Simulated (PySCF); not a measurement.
**NMR parameters of Cu(acnac)(vtms)**

Cu(acnac)(vtms), C10H20CuNOSi, point group C1.

Bonds: Cu1-O2, Cu1-N8, Cu1-C17, Cu1-C18, O2-C3, C3-C4, C3-C5, C5-C6, C6-C7, C6-N8, C17-C18, C18-Si19, Si19-C20, Si19-C21, Si19-C22. C4 carries H9, H10, H11; C5 carries H12; C7 carries H13, H14, H15; N8 carries H16; C17 carries H23, H24; C18 carries H25; C20 carries H26, H27, H28; C21 carries H29, H30, H31; C22 carries H32, H33, H34.

GIAO calculations in PySCF on the PBE0-D3(BJ)/def2-SVP structure: isolated species, non-relativistic, equivalent atoms averaged; basis pcSseg-1 (pcSseg-2 on Cu).

Q: Give the isotropic shieldings (ppm) with B3LYP, PBE, PBE0.

A: 
| atoms | environment | B3LYP | PBE | PBE0 |
| --- | --- | --- | --- | --- |
| Cu1 | Cu bonded to 2 C, N, O | 135 | -70 | 144 |
| Si19 | silicon bonded to 4 C | 343.1 | 341.2 | 357.2 |
| O2 | oxygen bonded to C, Cu | 4.4 | 1.1 | 10.7 |
| N8 | nitrogen bonded to C, Cu, H | 58.6 | 61.1 | 65.6 |
| C3 | carbon bonded to 2 C, O | -10.8 | -2.1 | -4.6 |
| C6 | carbon bonded to 2 C, N | 4.6 | 14.5 | 10.8 |
| C5 | carbon bonded to 2 C, H | 82.3 | 82.1 | 87.8 |
| C18 | carbon bonded to C, Cu, Si, H | 85.9 | 90.6 | 92.5 |
| C17 | carbon bonded to C, Cu, 2 H | 93.9 | 99.8 | 99.3 |
| C7 | carbon bonded to C, 3 H | 147.7 | 148.5 | 153.2 |
| C4 | carbon bonded to C, 3 H | 149.9 | 151.1 | 155.3 |
| C20/C21/C22 | carbon bonded to Si, 3 H | 179.5 | 180.1 | 184.7 |
| H16 | hydrogen on a nitrogen bonded to C, Cu | 25.51 | 25.13 | 25.38 |
| H12 | hydrogen on a carbon bonded to 2 C | 26.63 | 26.24 | 26.43 |
| H25 | hydrogen on a carbon bonded to C, Cu, Si | 27.31 | 27.05 | 27.15 |
| H23/H24 | hydrogen on a carbon bonded to C, Cu | 27.34 | 27.18 | 27.17 |
| H9/H10/H11 | hydrogen on a carbon bonded to C | 29.47 | 29.27 | 29.35 |
| H13/H14/H15 | hydrogen on a carbon bonded to C | 29.48 | 29.28 | 29.35 |
| H26/H27/H28/H29/H30/H31/H32/H33/H34 | hydrogen on a carbon bonded to Si | 31.28 | 31.08 | 31.16 |
| HOMO–LUMO gap (eV) | – | 4.93 | 3.39 | 5.32 |

Q: And the chemical shifts, against references computed in the same way?

A: 
```
                              atoms  nucleus, reference  B3LYP    PBE   PBE0
                               Si19      $^{29}$Si, TMS   -5.2   -6.6   -5.2
                                 O2       $^{17}$O, H2O  329.6  333.5  323.9
                                 N8       $^{15}$N, NH3  204.9  204.0  200.1
                                 C3       $^{13}$C, TMS  190.1  182.1  189.0
                                 C6       $^{13}$C, TMS  174.6  165.5  173.6
                                 C5       $^{13}$C, TMS   97.0   98.0   96.6
                                C18       $^{13}$C, TMS   93.3   89.5   91.9
                                C17       $^{13}$C, TMS   85.3   80.3   85.1
                                 C7       $^{13}$C, TMS   31.5   31.5   31.2
                                 C4       $^{13}$C, TMS   29.3   28.9   29.1
                        C20/C21/C22       $^{13}$C, TMS   -0.3   -0.1   -0.3
                                H16        $^{1}$H, TMS   5.87   6.07   5.89
                                H12        $^{1}$H, TMS   4.76   4.95   4.83
                                H25        $^{1}$H, TMS   4.07   4.15   4.11
                            H23/H24        $^{1}$H, TMS   4.05   4.01   4.10
                         H9/H10/H11        $^{1}$H, TMS   1.91   1.92   1.92
                        H13/H14/H15        $^{1}$H, TMS   1.91   1.91   1.92
H26/H27/H28/H29/H30/H31/H32/H33/H34        $^{1}$H, TMS   0.10   0.12   0.11
```

Q: Which part of the shielding of Cu1 depends on the functional?

A: Diamagnetic: B3LYP 2417, PBE 2416, PBE0 2417 ppm; paramagnetic: B3LYP -2282, PBE -2485, PBE0 -2273 ppm. The diamagnetic part, set mainly by inner electrons, hardly moves; the paramagnetic part goes with low-lying magnetically allowed excitations and carries the spread.

Unscaled 17O shifts of doubly bonded oxygen tend to come out too high, by tens of ppm or more. Experimental scales use liquid or dissolved standards, which lie at an offset from isolated NH3 (liquid NH3: subtract about 20 ppm) and H2O (liquid H2O: subtract about 36 ppm). Unscaled 15N shifts of sp2 nitrogen come out 20 to 40 ppm too high even then.

Wall times with 34 atoms in the input: B3LYP/pcSseg-1 Cu:pcSseg-2 NMR shielding, 1.7 min; PBE0/pcSseg-1 Cu:pcSseg-2 NMR shielding, 2.3 min; PBE/pcSseg-1 Cu:pcSseg-2 NMR shielding, 2.3 min. They ran on 2 threads of Intel Xeon 6975P-C. The times give a sense of scale, and aren't a controlled comparison. The hosts were shared with other jobs.
